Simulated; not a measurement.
Reactions of `C[CH](S)[Zn][F]`.

Gas-phase electronic energies from the program, PBE0-D4/def2-TZVP geometries. CCSD(T)/CBS adds triple-zeta CCSD(T) − MP2 to the extrapolated MP2 energy (def2 sets, frozen cores). This one scheme is used for every species, atoms too. DFT in def2-TZVPP. Open shells (•) are unrestricted, without spin–orbit coupling. Spin–orbit coupling would lower the free atoms: a little for C, F, S. Scalar relativity is left out up to krypton. Each species was taken in one conformer, which may not be the lowest.

```
                                                              reaction  HF/CBS(def2) (kJ/mol)  r2SCAN-D4 (kJ/mol)
        `C[CH](S)[Zn][F]` + `CC(C)(C)O` → `CC(C)(C)[O][Zn][F]` + `CCS`                    -72                 -51
                        `C[CH](S)[Zn][F]` + H₂ → `C[CH2][Zn][F]` + H₂S                   -100                 -72
`C[CH](S)[Zn][F]` + `B[Si](O)(O)F` → `B[Si](O)(F)OC` + `[F][Zn][CH2]S`                     30                  48
  `C[CH](S)[Zn][F]` + `N=CC[SiH3]` → `CC(=N)C[SiH3]` + `[F][Zn][CH2]S`                    -36                 -32
                  `C[CH](S)[Zn][F]` + `CCl` → `[F][Zn][CH2]Cl` + `CCS`                    -17                  -6
               `C[CH](S)[Zn][F]` → `[CH2]` (triplet) + `[F][Zn][CH2]S`                    274                 407
                     `C[CH](S)[Zn][F]` + CH₃SH → `C[S][Zn][F]` + `CCS`                   -130                -102
                    `C[CH](S)[Zn][F]` + CH₃SH → `CSC(C)S` + `[F][ZnH]`                      8                   7
                        `C[CH](S)[Zn][F]` + H₂ → `[F][Zn][CH2]S` + CH₄                   -100                 -75
                 `C[CH](S)[Zn][F]` → 2 C• + F• + 5 H• + S• + Zn (atom)                   2418                3380
```

(1) Give the CCSD(T)/CBS values in the same order. (Estimate.)

Largest T1 diagnostic: 0.018, for `[F][ZnH]`.

Results:

(1) The calculation gave: -54, -73, 51, -31, -7, 429, -105, 7, -74, 3359 kJ/mol.

Wall-clock times of runs on species here (2 to 16 atoms): PBE0-D4/def2-TZVPP single point (20 runs), 0.05 to 12 s each on 2 to 4 threads, plus one NVIDIA H100 GPU for one of the runs; PBE0-D4/def2-TZVP vibrational analysis (15 runs), 0.15 s to 4.9 min each on 2 to 4 threads, plus one NVIDIA H100 GPU for one of the runs. They ran on various AMD EPYC, Arm Neoverse and Intel Xeon processors (where recorded). Some hosts and some GPUs were shared with other jobs. The program was a development build.
